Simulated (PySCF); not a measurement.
NMR parameters of WCl2O2(dme)

WCl2O2(dme), C4H10Cl2O4W, point group C2.

Bonds: W1-Cl2, W1-Cl3, W1-O4, W1-O5, W1-O6, W1-O10, O6-C7, O6-C8, C8-C9, C9-O10, O10-C11. C7 carries H12, H13, H14; C8 carries H15, H16; C9 carries H17, H18; C11 carries H19, H20, H21.

GIAO calculations in PySCF 2.14.0 with density-fitted response routines on the PBE0-D3(BJ)/def2-SVP structure: isolated species, scalar relativity only through the core potential, equivalent atoms averaged; basis pcSseg-1 (def2-TZVP on W).

Problem. Give the isotropic shieldings (ppm) with PBE0, wB97X-D.

Solution. 
```json
{"atoms": "Cl2/Cl3", "environment": "chlorine bonded to W", "PBE0": "786", "wB97X-D": "821"}
{"atoms": "O4/O5", "environment": "oxygen bonded to W", "PBE0": "-587.8", "wB97X-D": "-585.0"}
{"atoms": "O6/O10", "environment": "oxygen bonded to 2 C, W", "PBE0": "320.8", "wB97X-D": "325.8"}
{"atoms": "C8/C9", "environment": "carbon bonded to C, O, 2 H", "PBE0": "114.2", "wB97X-D": "114.5"}
{"atoms": "C7/C11", "environment": "carbon bonded to O, 3 H", "PBE0": "120.6", "wB97X-D": "120.7"}
{"atoms": "H12/H13/H14/H19/H20/H21", "environment": "hydrogen on a carbon bonded to O", "PBE0": "27.43", "wB97X-D": "27.55"}
{"atoms": "H15/H16/H17/H18", "environment": "hydrogen on a carbon bonded to C, O", "PBE0": "27.65", "wB97X-D": "27.78"}
{"atoms": "HOMO–LUMO gap (eV)", "environment": "–", "PBE0": "6.47", "wB97X-D": "10.12"}
```

Problem. And the chemical shifts, against references computed in the same way?

Solution. 
| atoms | nucleus, reference | PBE0 | wB97X-D |
| --- | --- | --- | --- |
| Cl2/Cl3 | ³⁵Cl, HCl | 157 | 118 |
| O4/O5 | ¹⁷O, H2O | 922.3 | 918.1 |
| O6/O10 | ¹⁷O, H2O | 13.8 | 7.4 |
| C8/C9 | ¹³C, TMS | 70.2 | 70.1 |
| C7/C11 | ¹³C, TMS | 63.8 | 63.9 |
| H12/H13/H14/H19/H20/H21 | ¹H, TMS | 3.84 | 3.83 |
| H15/H16/H17/H18 | ¹H, TMS | 3.62 | 3.60 |

Problem. Which part of the shielding of Cl2/Cl3 depends on the functional?

Solution. Diamagnetic: PBE0 1152, wB97X-D 1153 ppm; paramagnetic: PBE0 -366, wB97X-D -331 ppm. The diamagnetic part, set mainly by inner electrons, hardly moves; the paramagnetic part goes with low-lying magnetically allowed excitations and carries the spread.

W is described by an effective core potential, so it has no shielding of its own here; spin–orbit effects on the atoms bonded to it, which can be large, are absent, and the values of these neighbours are rough. The averaged H atoms aren't alike in the static structure (σ from 27 to 29 ppm); the average presumes fast exchange among these sites. Unscaled 17O shifts of doubly bonded oxygen tend to come out too high, by tens of ppm or more. Experimental scales use liquid or dissolved standards, which lie at an offset from isolated H2O (liquid H2O: subtract about 36 ppm).

Wall-clock times with 21 atoms in the input: wB97X-D/pcSseg-1 W:def2-TZVP NMR shielding, 46 s; PBE0/pcSseg-1 W:def2-TZVP NMR shielding, 48 s. They ran on 2 threads of AMD EPYC 9R45. Each time covers all that its run computed. The hosts were shared with other jobs, which can slow a run.
